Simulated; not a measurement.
Reactions of `[SeH][InH2]`.

Calculated with an electronic-structure code (gas phase, PBE0-D4/def2-TZVP geometries, no zero-point term in ΔE). CBS: MP2 limit from def2 TZ/QZ plus the TZ coupled-cluster correction, frozen cores. This one scheme is used for every species, atoms too. Functionals use def2-TZVPP. B3LYP here is the variant with VWN-RPA as its local correlation; programs differ in this. No spin–orbit coupling; open shells (•) take unrestricted orbitals. Spin–orbit coupling would lower the free atoms: clearly for Se; strongly for In. def2 core potentials past Kr. Bonds to Ge, In, Se are less sure, by a few kJ/mol each and by 10 to 20 or more in all where they break to atoms, as the def2 sets lack core-valence functions. Scalar relativity is left out up to krypton. One conformer a species, not always the lowest. Close contacts that the SMILES don't draw, and that count in the energies: Cl···Al 2.55 Å in `C[O][AlH][CH2]Cl`.

| reaction | ωB97X-V (eV) | HF/CBS(def2) (eV) | B3LYP-D4 (eV) | PBE-D4 (eV) | CCSD(T)/CBS(def2) (eV) |
| --- | --- | --- | --- | --- | --- |
| `[SeH][InH2]` + PH₃ → `P[SeH]` + `[InH3]` | 1.10 | 1.18 | 1.11 | 1.07 | 1.19 |
| `[SeH][InH2]` + `O=[CH][GeH3]` → `O=[CH][GeH2][SeH]` + `[InH3]` | 0.62 | 0.68 | 0.62 | 0.61 | 0.70 |
| `[SeH][InH2]` + `C[NH][GeH3]` → `C[N]([GeH3])[InH2]` + H₂Se | 0.96 | 1.20 | 0.97 | 0.96 | 0.88 |
| `[SeH][InH2]` + CH₃SH → `C[S][InH2]` + H₂Se | 0.31 | 0.41 | 0.29 | 0.27 | 0.30 |
| `[SeH][InH2]` + `[CH3][AlH2]` → `[AlH2][CH2][InH2]` + H₂Se | 1.25 | 1.40 | 1.28 | 1.24 | 1.22 |
| `[SeH][InH2]` + `C[SiH]1CS1` → `[SeH][SiH]1CS1` + `[CH3][InH2]` | 0.88 | 1.02 | 0.89 | 0.84 | 0.87 |
| `[SeH][InH2]` + `[SiH3]Cl` → `Cl[SiH2][SeH]` + `[InH3]` | 0.65 | 0.78 | 0.69 | 0.65 | 0.72 |
| `[SeH][InH2]` + `C[O][AlH][CH2]Cl` → `Cl[CH2][AlH][SeH]` + `C[O][InH2]` | 1.06 | 1.25 | 1.09 | 0.98 | 1.02 |
| `[SeH][InH2]` → 3 H• + In• + Se• | 11.22 | 7.71 | 10.90 | 10.91 | 11.22 |
| `[SeH][InH2]` + `[CH3][GeH3]` → `[CH3][GeH2][SeH]` + `[InH3]` | 0.62 | 0.67 | 0.64 | 0.64 | 0.70 |

Largest T1 diagnostic: 0.017, for `C[O][InH2]`.

Wall times of runs on species here (3 to 12 atoms): PBE-D4/def2-TZVPP single point (23 runs), 0.4 to 5.5 s each on 2 to 4 threads, plus one NVIDIA H100 GPU for one of the runs; PBE0-D4/def2-TZVP vibrational analysis (19 runs), 4.5 s to 3.7 min each on 2 to 4 threads, plus one NVIDIA H100 GPU for one of the runs. They ran on various AMD EPYC, Arm Neoverse and Intel Xeon processors (where recorded). Some hosts and some GPUs were shared with other jobs. The program was a development build.
